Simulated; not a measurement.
`N[SiH](F)[CH2][AlH2]` + HCl → `N[SiH](F)Cl` + `[CH3][AlH2]`  (ligand exchange at the Si–C bond)

Gas-phase electronic energies from the program, PBE0-D4/def2-TZVP geometries. CBS: MP2 limit from def2 TZ/QZ plus the TZ coupled-cluster correction, frozen cores. This one scheme is used for every species. DFT in def2-TZVPP. Each species was taken in one conformer, which may not be the lowest. Close contacts that the SMILES don't draw, and that count in the energies: Al···F 2.03 Å in `N[SiH](F)[CH2][AlH2]`.

`N[SiH](F)[CH2][AlH2]`:

```xyz
12

N    -1.999   -0.302   -0.621
Si   -0.330   -0.530   -0.709
F     0.228   -1.355    0.692
C     0.719    0.931   -0.436
Al    1.366    0.202    1.320
H    -2.414    0.455   -0.104
H    -2.659   -1.032   -0.828
H    -0.035   -1.530   -1.755
H     0.167    1.871   -0.399
H     1.519    1.013   -1.175
H     0.610    0.690    2.631
H     2.828   -0.412    1.383
```

HCl:

Z-matrix (Å, degrees):
```
Cl
H 1 1.279
```

`N[SiH](F)Cl`:

Cartesian coordinates in Å:
```
N -0.705 -0.693 0.415
Si 0.337 0.490 -0.179
F 0.222 0.746 -1.747
Cl 2.250 -0.139 0.142
H -0.496 -1.675 0.348
H -1.685 -0.514 0.553
H 0.077 1.786 0.468
```

`[CH3][AlH2]`:

```xyz
7

C     0.084    0.707    0.543
Al   -0.079   -0.819   -0.661
H    -0.289    1.634    0.099
H    -0.515    0.528    1.445
H     1.112    0.869    0.876
H    -1.226   -0.864   -1.763
H     0.913   -2.056   -0.539
```

Is it downhill or uphill in electronic energy at CCSD(T)/CBS, and by how much? (An estimate is asked.)

The calculation gave: Downhill: ΔE = -60.5 kJ/mol.

What do these levels give: PBE0-D4, ωB97M-V, PBE0, SCS-MP2/def2-TZVPP, HF/def2-QZVPP, MP2/def2-QZVPP? (An estimate is asked.)

Computed: PBE0-D4 -59.4, ωB97M-V -59.1, PBE0 -63.5, SCS-MP2/def2-TZVPP -64.9, HF/def2-QZVPP -88.9, MP2/def2-QZVPP -62.8 kJ/mol.

Largest T1 diagnostic among the species: 0.011.

The D4 term adds +6.9 kJ/mol with B3LYP and +4.0 kJ/mol with PBE0; it sums over pairs of atoms, weighted by their polarisabilities, and B3LYP, whose exchange is more repulsive, gets the larger term. In def2-TZVPP, CCSD(T) changes the Hartree–Fock value by +30.9 kJ/mol (the triples alone add +3.9 kJ/mol) and MP2 changes it by +27.5 kJ/mol.

B3LYP here is the variant with VWN-RPA as its local correlation; programs differ in this.

Wall times of runs on species here (2 to 12 atoms): PBE0-D4/def2-TZVPP single point (4 runs), 0.2 to 4.6 s each on 2 to 4 threads; wB97M-V/def2-TZVPP single point (4 runs), 0.8 to 18 s each on 2 to 4 threads; PBE0-D4/def2-TZVP relaxation (4 runs), 0.65 to 86 s each on 2 to 4 threads; MP2/def2-QZVPP single point (2 runs), 8.5 to 24 s each on 2 to 4 threads; PBE0-D4/def2-TZVP vibrational analysis (3 runs), 1.5 s to 2.3 min each on 2 threads; CCSD(T)/def2-QZVPP single point (2 runs), 0.95 s to 6.2 min each on 2 threads. The processor was AMD EPYC 9R45 (where recorded). Some hosts were shared, and the program was a development build.
